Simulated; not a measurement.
Reaction (substitution at a C–Al bond): `[AlH2][CH]1O[SiH2]1` + `CBO` → `CBOC1O[SiH2]1` + `[AlH3]`

Isolated molecules relaxed with PBE0-D4/def2-TZVP; ΔE leaves out vibrations. CBS: MP2 limit from def2 TZ/QZ plus the TZ coupled-cluster correction, frozen cores. This one scheme is used for every species. Functionals use def2-TZVPP. One conformer a species, not always the lowest.

`[AlH2][CH]1O[SiH2]1`:

```xyz
9

Al   -0.838   -0.569   -1.440
C     0.660   -0.171   -0.280
O     0.809   -0.933    1.001
Si    0.336    0.615    1.337
H    -2.062   -1.396   -0.866
H    -0.842    0.054   -2.900
H     1.636    0.102   -0.690
H    -1.033    0.796    1.865
H     1.332    1.502    1.973
```

`CBO`:

```xyz
8

C     0.379    0.282    0.888
B    -0.309   -0.316   -0.375
O    -0.100    0.261   -1.585
H     0.998    1.155    0.672
H     1.001   -0.478    1.376
H    -0.375    0.561    1.633
H    -1.027   -1.284   -0.310
H    -0.566   -0.180   -2.298
```

`CBOC1O[SiH2]1`:

Z-matrix (Å, degrees):
```
C
B 1 1.557
H 1 1.096 2 110.0
H 1 1.096 2 110.1 3 115.7
H 1 1.091 2 113.5 3 -122.1
O 2 1.357 1 119.5 3 120.8
H 2 1.205 1 122.5 3 -58.6
C 6 1.386 2 121.5 1 179.8
O 8 1.439 6 112.5 2 -120.3
Si 8 1.819 6 120.6 2 171.7
H 8 1.091 6 112.4 2 7.9
H 10 1.477 8 121.0 6 0.5
H 10 1.480 8 123.4 6 -162.7
```

`[AlH3]`:

Cartesian coordinates in Å:
```
Al 0.000 0.000 0.000
H -1.485 0.086 0.549
H 0.648 1.248 -0.733
H 0.837 -1.334 0.184
```

```
         level  ΔE (kJ/mol)
       ωB97X-V         64.9
       ωB97M-V         71.2
MP2/def2-TZVPP         79.0
 MP2/CBS(def2)         83.0
```

(1) What does CCSD(T)/CBS give? (An estimate is asked.)

Largest T1 diagnostic among the species: 0.015.

Answers

(1) Computed: +76.5 kJ/mol. The listed levels differ from it by -11.6, -5.3, 2.5, 6.5 kJ/mol.

In def2-TZVPP, CCSD(T) changes the Hartree–Fock value by +14.0 kJ/mol (the triples alone add +1.2 kJ/mol) and MP2 changes it by +20.5 kJ/mol.

CCSD(T)/CBS has its own doubt, a few kJ/mol and more with outer-core shells, so smaller differences from it don't rank the levels.

Wall times of runs on species here (4 to 13 atoms): PBE0-D4/def2-TZVPP single point (4 runs), 0.35 to 5.5 s each on 2 to 4 threads; B97M-V/def2-TZVPP single point (3 runs), 1 to 13 s each on 2 threads; wB97X-V/def2-TZVPP single point (4 runs), 1.3 to 13 s each on 2 to 4 threads; PBE0-D4/def2-TZVP relaxation (4 runs), 1.1 s to 1.7 min each on 2 to 4 threads; PBE0-D4/def2-TZVP vibrational analysis (3 runs), 6 s to 2.5 min each on 2 threads; CCSD(T)/def2-TZVPP single point (4 runs), 0.85 s to 11 min each on 2 to 4 threads. They ran on Arm Neoverse V1 or Intel Xeon Platinum 8175M (where recorded). Some hosts were shared, so the times are rough. The program was a development build.
